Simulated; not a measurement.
Reactions of C6H12, SMILES `C=C(C)CCC`.

Gas-phase electronic energies from the program, PBE0-D4/def2-TZVP geometries. CCSD(T)/CBS adds triple-zeta CCSD(T) − MP2 to the extrapolated MP2 energy (def2 sets, frozen cores). This one scheme is used for every species. Functionals use def2-TZVPP. def2 core potentials past Kr. For I outer-core shells are correlated without core-valence functions, which leaves a few kJ/mol of doubt a bond. One conformer a species, not always the lowest.

```json
{"reaction": "`C=C(C)CCC` + `BO` → `BOCCC` + `C=CC`", "CCSD(T)/CBS(def2) (kJ/mol)": "?"}
{"reaction": "`C=C(C)CCC` → `C=CCC(C)C`", "CCSD(T)/CBS(def2) (kJ/mol)": "9"}
{"reaction": "`C=C(C)CCC` + `OB(O)S` → `CCSB(O)O` + `C=C(C)C`", "CCSD(T)/CBS(def2) (kJ/mol)": "-2"}
{"reaction": "`C=C(C)CCC` + `COB(C)F` → `CCOB(C)F` + `C=C(C)CC`", "CCSD(T)/CBS(def2) (kJ/mol)": "-19"}
{"reaction": "`C=C(C)CCC` + CH₃OH → `C=C(C)OC` + `CCC`", "CCSD(T)/CBS(def2) (kJ/mol)": "4"}
{"reaction": "`C=C(C)CCC` → `C/C=C/CCC`", "CCSD(T)/CBS(def2) (kJ/mol)": "?"}
{"reaction": "`C=C(C)CCC` → `C=C(C)C(C)C`", "CCSD(T)/CBS(def2) (kJ/mol)": "?"}
{"reaction": "`C=C(C)CCC` + `[OH][Al]1[CH2][NH]1` → `C[O][Al]1[CH2][NH]1` + `C=CCCC`", "CCSD(T)/CBS(def2) (kJ/mol)": "75"}
{"reaction": "`C=C(C)CCC` + HI → `C=C(C)I` + `CCC`", "CCSD(T)/CBS(def2) (kJ/mol)": "6"}
{"reaction": "`C=C(C)CCC` + H₂O → `C=C(C)CO` + `CC`", "CCSD(T)/CBS(def2) (kJ/mol)": "50"}
```

Question: Fill in the missing values. (An estimate is asked.)

Answer: Computed: `C=C(C)CCC` + `BO` → `BOCCC` + `C=CC`: +49.5 kJ/mol; `C=C(C)CCC` → `C/C=C/CCC`: +3.4 kJ/mol; `C=C(C)CCC` → `C=C(C)C(C)C`: -2.9 kJ/mol.

Largest T1 diagnostic: 0.014, for `BO`.

Wall times of runs on species here (2 to 18 atoms): PBE0-D4/def2-TZVPP single point (24 runs), 0.2 to 15 s each on 2 to 4 threads, plus one NVIDIA H100 GPU for 6 of the runs; PBE0-D4/def2-TZVP vibrational analysis (13 runs), 0.8 s to 3.6 min each on 2 to 4 threads. They ran on various AMD EPYC and Arm Neoverse processors (where recorded). Some hosts and some GPUs were shared, so the times are rough. The program was a development build.
